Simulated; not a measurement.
Reaction (formal exchange of groups at a B–C bond): `BC(=C=N)OC` + `C=NC=O` → `BC(=O)N=C` + `COC=C=N`

Gas-phase electronic energies from the program, PBE0-D4/def2-TZVP geometries. CCSD(T)/CBS adds triple-zeta CCSD(T) − MP2 to the extrapolated MP2 energy (def2 sets, frozen cores). DFT in def2-TZVPP. One conformer a species, not always the lowest. Close contacts that the SMILES don't draw, and that count in the energies: O···B 1.66 Å in `BC(=O)N=C`.

```
             level  ΔE (kJ/mol)  difference from CCSD(T)/CBS
            PBE-D4         56.0                        -16.8
          BHLYP-D4         78.3                          5.5
      CAM-B3LYP-D4         67.1                         -5.7
           ωB97X-V         65.9                         -6.9
      MP2/def2-SVP         73.3                          0.5
  CCSD(T)/def2-SVP         69.4                         -3.4
SCS-MP2/def2-TZVPP         77.4                          4.6
    MP2/def2-QZVPP         76.0                          3.2
      HF/CBS(def2)         93.3                         20.5
     MP2/CBS(def2)         76.3                          3.5
       CCSD(T)/CBS         72.8                            0
```

Largest T1 diagnostic among the species: 0.018.

From PBE to PBE0 (25 % exact exchange), in def2-TZVPP and without D4, ΔE moves by +6.1 kJ/mol. In def2-TZVPP, CCSD(T) changes the Hartree–Fock value by −21.1 kJ/mol (the triples alone add −1.3 kJ/mol) and MP2 changes it by −17.6 kJ/mol.

CCSD(T)/CBS has its own doubt, a few kJ/mol and more with outer-core shells, so smaller differences from it don't rank the levels.

Wall-clock times of runs on species here (7 to 12 atoms): PBE-D4/def2-TZVPP single point (4 runs), 1.2 to 2.7 s each; CAM-B3LYP-D4/def2-TZVPP single point (4 runs), 1.5 to 3.3 s each; MP2/def2-QZVPP single point (4 runs), 10 to 24 s each; PBE0-D4/def2-TZVP vibrational analysis (4 runs), 66 s to 2.6 min each. They ran on 2 to 4 threads of various AMD EPYC and Arm Neoverse processors. The hosts were shared with other jobs. The program was a development build.
